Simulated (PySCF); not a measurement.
C2H7FNSi2 (charge -1).
Atom-mapped SMILES: `[CH2:1]=[C:2]([F:3])[SiH2:4][N-:5][SiH3:6]` (hydrogens: H7, H8 on C1; H9, H10 on Si4; H11, H12, H13 on Si6)

The closed-shell SCF was solved with PySCF and density fitting under several settings on one GFN2-xTB geometry (grid level 2 and gas phase unless stated).

```tsv
settings	basis functions	SCF cycles	E (Eh)	HOMO (eV)	LUMO (eV)
PBE0/pcSseg-1	151	14	-813.4980	-1.62	4.21
B3LYP/pcSseg-0, start guess sap	76	14	-812.8568	-1.01	4.30
```

Task: Estimate the rows for these settings: (1) wB97X-D/pcSseg-1, IEF-PCM cyclohexane, fitting basis def2-qzvpp-jkfit; (2) OLYP/6-31G*, IEF-PCM chloroform.

Result: 
```csv
settings,basis functions,SCF cycles,E (Eh),HOMO (eV),LUMO (eV)
"wB97X-D/pcSseg-1, IEF-PCM cyclohexane, fitting basis def2-qzvpp-jkfit",151,11,-813.9578,-5.52,4.12
"OLYP/6-31G*, IEF-PCM chloroform",106,15,-813.9463,-3.15,0.97
```

Task: Over all rows, what range does the HOMO–LUMO gap span?

Result: From 4.12 eV (OLYP/6-31G*, IEF-PCM chloroform) to 9.64 eV (wB97X-D/pcSseg-1, IEF-PCM cyclohexane, fitting basis def2-qzvpp-jkfit). The functional of the narrowest has no exact exchange, that of the widest range-separated exact exchange.

Whole jobs, the steps after the SCF included, on one thread of an Arm Neoverse V1, no GPU, on a shared host:

```csv
settings,work after the SCF,wall time,peak memory
PBE0/pcSseg-1,"shieldings, charges and field gradients",15 s,0.71 GiB
"B3LYP/pcSseg-0, start guess sap",shieldings,5.8 s,0.46 GiB
"wB97X-D/pcSseg-1, IEF-PCM cyclohexane, fitting basis def2-qzvpp-jkfit","shieldings, charges and field gradients",18 s,0.89 GiB
"OLYP/6-31G*, IEF-PCM chloroform","shieldings, charges and field gradients",11 s,0.53 GiB
```

wB97X-D ran without the empirical dispersion term, which would shift the total energy alone. Cycle counts include a coarse-grid stage where the run had one. All basis functions are spherical, in the Pople sets too. Geometry: GFN2-xTB, one conformer.

Conformer computed: `[CH2:1]=[C:2]([F:3])[SiH2:4][N-:5][SiH3:6]`: C1–C2–Si4–N5 0°, C2–Si4–N5–Si6 180°.
